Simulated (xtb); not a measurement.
Input for xtb:
```
$ xtb mol.xyz --gfn 2 --chrg -1 --opt vtight --json

# file mol.xyz
2

Se     0.09357663     0.02722971    -0.64861620
H     -0.06060070     0.04944690     0.70387467
```

Problem. What does this run give for the total energy at the end of the optimisation, HOMO-LUMO gap?

Solution. 
```json
{
 "total_energy_at_the_end_of_the_optimisation": "-3.938196 Ha",
 "HOMO-LUMO gap": "6.62 eV"
}
```
